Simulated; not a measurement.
Ds I, configuration [Rn] 5f14 6d9 7s1 (a chosen configuration; the ground configuration is not known).

Calculated with a radial shooting solver on a logarithmic mesh with Libxc functionals: Dirac Kohn-Sham, BLYP, spin-unpolarised, spherical densities, point nucleus; open shells fill j = l - 1/2 first.

Energy parts (hartree):
| part | energy |
|---|---|
| total | -45196.5006 |
| kinetic | 64589.5713 |
| electron-nucleus | -125304.5061 |
| Hartree | 16200.4422 |
| exchange-correlation | -682.0080 |

Orbitals (lengths in bohr, moments of r in powers of bohr; r(max) is where P^2 peaks):
| orbital | occ. | eigenvalue (hartree) | <r> | r(max) | <r^2> | small-component weight |
|---|---|---|---|---|---|---|
| 1s1/2 | 2 | -6743.561 | 0.01008 | 0.005464 | 0.0001481 | 1.99e-01 |
| 2s1/2 | 2 | -1358.045 | 0.04144 | 0.03564 | 0.002115 | 4.89e-02 |
| 2p1/2 | 2 | -1314.407 | 0.03247 | 0.02362 | 0.001384 | 4.90e-02 |
| 2p3/2 | 4 | -952.9630 | 0.04556 | 0.03534 | 0.002537 | 3.74e-02 |
| 3s1/2 | 2 | -361.4282 | 0.1098 | 0.1025 | 0.01398 | 1.71e-02 |
| 3p1/2 | 2 | -342.1332 | 0.1020 | 0.09373 | 0.01231 | 1.71e-02 |
| 3p3/2 | 4 | -255.0625 | 0.1253 | 0.1165 | 0.01831 | 1.36e-02 |
| 3d3/2 | 4 | -227.8093 | 0.1069 | 0.08817 | 0.01343 | 1.35e-02 |
| 3d5/2 | 6 | -212.6800 | 0.1133 | 0.09376 | 0.01495 | 1.28e-02 |
| 4s1/2 | 2 | -101.8598 | 0.2359 | 0.2273 | 0.06308 | 6.62e-03 |
| 4p1/2 | 2 | -92.84959 | 0.2322 | 0.2223 | 0.06164 | 6.50e-03 |
| 4p3/2 | 4 | -68.23411 | 0.2751 | 0.2641 | 0.08603 | 5.17e-03 |
| 4d3/2 | 4 | -55.06200 | 0.2667 | 0.2501 | 0.08195 | 4.94e-03 |
| 4d5/2 | 6 | -51.03499 | 0.2782 | 0.2609 | 0.08892 | 4.66e-03 |
| 4f5/2 | 6 | -33.72467 | 0.2577 | 0.2139 | 0.07674 | 4.31e-03 |
| 4f7/2 | 8 | -32.54944 | 0.2631 | 0.2185 | 0.07981 | 4.20e-03 |
| 5s1/2 | 2 | -25.70965 | 0.4689 | 0.4544 | 0.2462 | 2.47e-03 |
| 5p1/2 | 2 | -21.80891 | 0.4786 | 0.4604 | 0.2577 | 2.35e-03 |
| 5p3/2 | 4 | -14.87319 | 0.5641 | 0.5398 | 0.3573 | 1.81e-03 |
| 5d3/2 | 4 | -9.43362 | 0.5998 | 0.5598 | 0.4079 | 1.57e-03 |
| 5d5/2 | 6 | -8.44823 | 0.6259 | 0.5825 | 0.4440 | 1.46e-03 |
| 6s1/2 | 2 | -4.34027 | 0.9741 | 0.9106 | 1.058 | 7.03e-04 |
| 6p1/2 | 2 | -3.00405 | 1.051 | 0.9635 | 1.238 | 6.03e-04 |
| 5f5/2 | 6 | -2.10942 | 0.7454 | 0.6350 | 0.6497 | 1.02e-03 |
| 5f7/2 | 8 | -1.91277 | 0.7641 | 0.6481 | 0.6834 | 9.81e-04 |
| 6p3/2 | 4 | -1.65417 | 1.300 | 1.165 | 1.898 | 3.97e-04 |
| 7s1/2 | 1 | -0.29562 | 2.655 | 2.220 | 8.041 | 8.89e-05 |
| 6d3/2 | 4 | -0.25955 | 1.847 | 1.445 | 4.038 | 1.97e-04 |
| 6d5/2 | 5 | -0.17182 | 2.048 | 1.546 | 5.043 | 1.62e-04 |
| 7p1/2 | 0 | -0.08434 | 3.707 | 2.819 | 16.26 | 4.22e-05 |

The highest occupied level is 6d5/2 at -4.675 eV. Summed over all electrons, <r^2> = 80.53 bohr^2, which gives a Langevin (diamagnetic) susceptibility term of -63.8 x 10^-6 cm^3/mol.

Time and hardware: the calculation behind this took 0.44 s of wall time on one thread (processor not recorded).
